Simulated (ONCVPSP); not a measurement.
**Pseudopotential generation for At: ONCV, PBE, fully relativistic.**

- Element: At (Z = 85)
- Generator: ONCVPSP 4.0.1
- Type: optimised norm-conserving Vanderbilt (ONCV)
- Functional: PBE
- Relativity: fully relativistic
- Frozen core: [Xe] 4f14 5d10
- Valence charge: 7
- Reference configuration: 6s2 6p4.5 (charge +0.5)
- Partial waves: 6s: rc 1.45 bohr, ncon 5, nbas 8, qcut 4 1/bohr, 1 projector; 6p: rc 2.35 bohr, ncon 4, nbas 7, qcut 4.1 1/bohr, 2 projectors, debl 1.2 Ha; d scattering state at 0.06 Ha: rc 1.95 bohr, ncon 3, nbas 6, qcut 5.1 1/bohr, 2 projectors, debl 2.1 Ha
- Local potential: polynomial inside 1.45 bohr (lpopt 5, dvloc0 -1 Ha)
- Core correction: Teter function, fcfact 4, rcfact 1.4

Open shells are filled in proportion to 2j + 1.

All-electron outer shells of the reference configuration (PBE, scalar-relativistic, ld1.x):

```csv
shell,level (eV),outermost node (bohr),outermost maximum (bohr)
5p,-121.17,0.46,0.82
5d,-43.95,0.49,0.97
6s,-23.49,0.93,1.70
6p,-10.45,1.07,2.16
```

(1) Does the generator finish with these settings?

Results:

(1) No. ONCVPSP 4.0.1 stopped with "optimize: ERROR ps0norm > uunorm, code will stop": the continuity conditions at rc already need more norm inside rc than the all-electron wave has, so norm conservation cannot be met. It happened in the s channel.

Time and hardware: the ONCVPSP run behind this lasted 0.26 s of wall time on one thread (processor not recorded).
